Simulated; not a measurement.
Reactions of `BNC(C)=O`.

Isolated molecules relaxed with PBE0-D4/def2-TZVP; ΔE leaves out vibrations. CCSD(T)/CBS is the MP2 limit (def2-TZVPP, def2-QZVPP) plus CCSD(T) − MP2 in def2-TZVPP, frozen cores. This one scheme is used for every species. Elements past krypton have def2 core potentials. For I, In outer-core shells are correlated without core-valence functions, which leaves a few kJ/mol of doubt a bond. One conformer a species, not always the lowest. Close contacts that the SMILES don't draw, and that count in the energies: H···Al 1.92 Å in `B[S][Al]([F])[F]`.

```tsv
reaction	HF/CBS(def2) (kcal/mol)
`BNC(C)=O` + HI → `BI` + `CC(N)=O`	11.3
`BNC(C)=O` + H₂O → acetic acid + `BN`	-8.2
`BNC(C)=O` + acetic acid → `CC(=O)OC(C)=O` + `BN`	7.0
`BNC(C)=O` + `[F][Al]([F])[SH]` → `B[S][Al]([F])[F]` + `CC(N)=O`	12.3
`BNC(C)=O` + `N[SiH2][SiH3]` → `BN[SiH2][SiH3]` + `CC(N)=O`	-4.7
`BNC(C)=O` + `N=C(N)F` → `BNC(=N)F` + `CC(N)=O`	-1.1
`BNC(C)=O` + `[F][InH2]` → `[BH2][InH][F]` + `CC(N)=O`	30.8
```

Task: Give the CCSD(T)/CBS values in the same order. (Estimate.)

Result: The calculation gave: 10.2, -6.2, 5.8, 5.1, -5.3, -1.5, 29.7 kcal/mol.

Largest T1 diagnostic: 0.016, for `[F][InH2]`.

Wall times of runs on species here: PBE0-D4/def2-TZVP vibrational analysis (14 runs), 0.8 s to 2.4 min each. They ran on 2 to 4 threads of various AMD EPYC, Arm Neoverse and Intel Xeon processors (where recorded), plus one NVIDIA H100 GPU for one of the runs. Some shared hosts and GPUs; development build.
